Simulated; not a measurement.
Values are calculated unless marked as measured or tabulated.
The protactinium ion Pa23+, configuration [Xe] 4f14.

Code: a radial shooting solver on a logarithmic mesh with Libxc functionals. Model: scalar-relativistic Kohn-Sham, PBE, spin-unpolarised, spherical densities, point nucleus.

Energy parts (eV):
| part | energy |
|---|---|
| total | -734975.47 |
| kinetic | 862519.17 |
| electron-nucleus | -1821274.66 |
| Hartree | 235797.82 |
| exchange-correlation | -12017.80 |

Orbitals (lengths in bohr, moments of r in powers of bohr; r(90%) holds 90 % of the orbital's charge):
[
 {"orbital": "1s", "occ.": "2", "eigenvalue (eV)": "-113609.0", "r(90%)": "0.0256"},
 {"orbital": "2s", "occ.": "2", "eigenvalue (eV)": "-21602.12", "r(90%)": "0.0909"},
 {"orbital": "2p", "occ.": "6", "eigenvalue (eV)": "-18093.67", "r(90%)": "0.0885"},
 {"orbital": "3s", "occ.": "2", "eigenvalue (eV)": "-5835.158", "r(90%)": "0.220"},
 {"orbital": "3p", "occ.": "6", "eigenvalue (eV)": "-4858.525", "r(90%)": "0.231"},
 {"orbital": "3d", "occ.": "10", "eigenvalue (eV)": "-4001.832", "r(90%)": "0.217"},
 {"orbital": "4s", "occ.": "2", "eigenvalue (eV)": "-1866.525", "r(90%)": "0.464"},
 {"orbital": "4p", "occ.": "6", "eigenvalue (eV)": "-1545.811", "r(90%)": "0.503"},
 {"orbital": "4d", "occ.": "10", "eigenvalue (eV)": "-1219.859", "r(90%)": "0.532"},
 {"orbital": "4f", "occ.": "14", "eigenvalue (eV)": "-873.3105", "r(90%)": "0.547"},
 {"orbital": "5s", "occ.": "2", "eigenvalue (eV)": "-785.6953", "r(90%)": "0.905"},
 {"orbital": "5p", "occ.": "6", "eigenvalue (eV)": "-676.4511", "r(90%)": "0.992"},
 {"orbital": "5d", "occ.": "0", "eigenvalue (eV)": "-556.5030", "r(90%)": "1.10"},
 {"orbital": "6s", "occ.": "0", "eigenvalue (eV)": "-434.4974", "r(90%)": "1.54"}
]

The highest occupied level is 5p at -676.45 eV. For comparison, the ionisation energy in NIST's Atomic Spectra Database is 690 eV (theoretical). In exact Kohn-Sham theory the highest level is minus the ionisation energy, but local and semilocal functionals leave it too shallow, through self-interaction and a potential that decays too fast; potentials with the right tail come closer.

Beside tabulated values, note that scalar-relativistic runs lack spin-orbit coupling.

Cost: the run behind this took 0.17 s (wall time) on one thread (processor not recorded).
